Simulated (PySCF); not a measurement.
C₂H₇ClSi, SMILES CC[SiH2]Cl. Heavy atoms are numbered as in [SiH2:1]([Cl:2])[CH2:3][CH3:4]. Hydrogens are named by the atom that carries them.

Geometry: B3LYP-D3(BJ)/def2-SVP. Other conformers were not sampled.

Calculation: PBE/def2-TZVP in PySCF.

ESP charges are fitted to the potential on shells at 1.4 to 2.0 van der Waals radii. Atomic charges (e), one atom of each kind:

```json
[
 {"atom": "Si1 (SiH2)", "IAO": "0.78", "Löwdin": "-0.02", "Mulliken": "0.32", "meta-Löwdin": "0.65", "ESP fit": "0.12"},
 {"atom": "Cl2", "IAO": "-0.32", "Löwdin": "0.19", "Mulliken": "-0.25", "meta-Löwdin": "___", "ESP fit": "-0.15"},
 {"atom": "C3 (CH2)", "IAO": "-0.55", "Löwdin": "-0.43", "Mulliken": "-0.28", "meta-Löwdin": "-0.44", "ESP fit": "0.01"},
 {"atom": "C4 (CH3)", "IAO": "-0.42", "Löwdin": "-0.34", "Mulliken": "-0.36", "meta-Löwdin": "-0.34", "ESP fit": "-0.35"},
 {"atom": "H on Si1", "IAO": "-0.12", "Löwdin": "-0.03", "Mulliken": "-0.02", "meta-Löwdin": "___", "ESP fit": "-0.02"},
 {"atom": "H on C3", "IAO": "0.16", "Löwdin": "0.15", "Mulliken": "0.12", "meta-Löwdin": "___", "ESP fit": "0.06"},
 {"atom": "H on C4", "IAO": "0.14", "Löwdin": "0.12", "Mulliken": "0.12", "meta-Löwdin": "0.11", "ESP fit": "0.11"}
]
```

Problem. What belongs in the gaps? (Estimate from the structure and the level; the computed values follow.)

Solution. 
- Cl2, meta-Löwdin: -0.30
- H on Si1, meta-Löwdin: -0.09
- H on C3, meta-Löwdin: 0.13

Computed Mayer and Wiberg (Löwdin basis) orders of the bonds:
| bond | Mayer | Wiberg |
|---|---|---|
| Si1–Cl2 | 1.14 | 1.79 |
| Si1–C3 | 1.02 | 1.19 |
| C3–C4 | 1.00 | 1.32 |
